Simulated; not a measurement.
Species: the lawrencium ion Lr76+. Configuration: [Ar] 3d9.

Method: Dirac Kohn-Sham, exchange-only PBE, spin-unpolarised, spherical densities, finite nucleus; open shells fill j = l - 1/2 first; Fermi nuclear charge, rms radius 5.95 fm (estimated from 0.836 A^(1/3) + 0.57 fm); computed with a radial shooting solver on a logarithmic mesh with Libxc functionals.

Energy parts (eV):
total: -863989.64
kinetic: 1176568.38
electron-nucleus: -2141567.96
Hartree: 111109.98
exchange: -10100.04

Orbitals (lengths in bohr, moments of r in powers of bohr; r(max) is where P^2 peaks):
orbital  occ.  eigenvalue (eV)    r(max)      <r^2>      <r>  small-component weight
1s1/2       2        -158969.0  0.006495  0.0001870  0.01143                1.67e-01
2s1/2       2        -35506.83   0.04039   0.002683  0.04690                4.05e-02
2p1/2       2        -34649.16   0.02765   0.001787  0.03720                4.08e-02
2p3/2       4        -27769.20   0.03809   0.002922  0.04895                3.27e-02
3s1/2       2        -13028.29    0.1137    0.01679   0.1206                1.48e-02
3p1/2       2        -12646.03    0.1041    0.01477   0.1120                1.47e-02
3p3/2       4        -10921.47    0.1236    0.02004   0.1313                1.25e-02
3d3/2       4        -10357.06   0.09366    0.01463   0.1120                1.23e-02
3d5/2       5        -10024.46   0.09862    0.01597   0.1175                1.17e-02

The highest occupied level is 3d5/2 at -10024.5 eV. Summed over all electrons, <r^2> = 0.3027 bohr^2, which gives a Langevin (diamagnetic) susceptibility term of -0.24 x 10^-6 cm^3/mol. The density falls to 0.001 e/bohr^3 at r = 0.45 bohr. For comparison, the ionisation energy in NIST's Atomic Spectra Database is 10110 eV (theoretical). In exact Kohn-Sham theory the highest level is minus the ionisation energy, but local and semilocal functionals leave it too shallow, through self-interaction and a potential that decays too fast; potentials with the right tail come closer. The electron density at the nucleus is 1.554e+07 e/bohr^3.

Beside tabulated values, note that spin-unpolarised runs miss the spin-polarisation part of the exchange energy of open shells.

Cost: the run behind this took 0.06 s of wall time on one thread (processor not recorded).
